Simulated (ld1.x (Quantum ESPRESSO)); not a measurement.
# Transferability test, ultrasoft potential for B (Z = 5)

- Element: B (Z = 5)
- Generator: ld1.x (Quantum ESPRESSO) 7.5
- Type: ultrasoft
- Functional: LDA (PZ)
- Relativity: non-relativistic
- Frozen core: [He]
- Valence charge: 3
- Reference configuration: 2s1.75 2p1.25
- Partial waves: 2s (bound): rcut 1.10, rcutus 1.20 bohr; 2s channel at 0.65 Ry: rcut 1.10, rcutus 1.20 bohr; 2p (bound): rcut 2.40, rcutus 2.75 bohr; 2p channel at 0.4 Ry: rcut 2.40, rcutus 2.75 bohr; 3d channel at 0.25 Ry: rcut 2.70, rcutus 2.95 bohr; 3d channel at 1.65 Ry: rcut 2.70, rcutus 2.95 bohr
- Local potential: all-electron potential smoothed inside 1.25 bohr (lloc = -1)
- Core correction: Bessel-smoothed model core, default radius (core density twice the valence density)
- Augmentation charge: PSQ, inside the norm-conserving radii

Energies are relative to the spin-unpolarised reference configuration 2s1.75 2p1.25; without spin polarisation the order of configurations can differ from experiment. Spin-polarised rows fill each open shell by Hund’s rule, majority spin first.

| valence configuration | charge | ΔE all-electron (eV) | error AE − PS (meV) |
| --- | --- | --- | --- |
| 2s2 2p1 | 0 | -1.417 | +0.1 |
| 2s2 2p0 | +1 | 6.912 | -128 |
| 2s1 2p0 | +2 | 32.209 | -323 |
| 2s1 2p1 | +1 | 12.861 | -23 |
| 2s1 2p2 | 0 | 4.263 | +0.3 |
| 2s2 2p0.5 | +0.5 | 1.527 | -29 |
| 2s0 2p3 | 0 | 9.971 | +1.2 |
| 2s1.75 2p1.25 (spin-polarised) | 0 | -0.562 | -6.6 |
| 2s2 2p1 (spin-polarised) | 0 | -1.652 | -0.4 |

Time and hardware: the calculation behind this needed 0.76 s (wall time) on one thread (processor not recorded).
